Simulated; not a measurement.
CCl₃GeNO (`O=C=[N][Ge]([Cl])([Cl])[Cl]`). Charge 0, multiplicity 1. The structure was optimised at the PBE0-D4/def2-TZVP level. It is one conformer, not always the lowest.

```xyz
7

O     0.559   -1.568    2.473
C     0.412   -0.724    1.693
N     0.282    0.215    0.945
Ge   -0.180    0.443   -0.780
Cl   -2.201   -0.123   -1.067
Cl    1.064   -0.730   -2.031
Cl    0.064    2.488   -1.234
```

Task: What is the dipole moment at ωB97M-V/def2-TZVPP? (Best estimate.)

Result: The calculation gave: 0.63 D, with components (-0.12, 0.31, -0.53) D in this frame, pointing from negative to positive charge.

Task: And with PBE, r2SCAN, B3LYP? (Best estimate.)

Result: the program gave: PBE 0.57 D, r2SCAN 0.56 D, B3LYP 0.66 D.

Task: Give the Mulliken charges with ωB97M-V, B3LYP, r2SCAN in def2-TZVPP. (Best estimate.)

Result: Computed: 
| atom | ωB97M-V | B3LYP | r2SCAN |
| --- | --- | --- | --- |
| O1 | -0.20 | -0.17 | -0.19 |
| C2 | 0.34 | 0.26 | 0.32 |
| N3 | -0.32 | -0.26 | -0.30 |
| Ge4 | 0.76 | 0.83 | 0.86 |
| Cl5 | -0.20 | -0.22 | -0.23 |
| Cl6 | -0.20 | -0.22 | -0.23 |
| Cl7 | -0.19 | -0.22 | -0.23 |

B3LYP here is the variant with VWN-RPA as its local correlation; programs differ in this.

Wall times of runs on this molecule (7 atoms): PBE0-D4/def2-TZVPP single point, 7 s; B97M-V/def2-TZVPP single point, 12 s; wB97M-V/def2-TZVPP single point, 20 s; PBE0-D4/def2-TZVP relaxation, 52 s; PBE0-D4/def2-TZVP vibrational analysis, 4.3 min. They ran on 4 threads of Arm Neoverse V2. The hosts were shared, so the times are rough. The program was a development build.
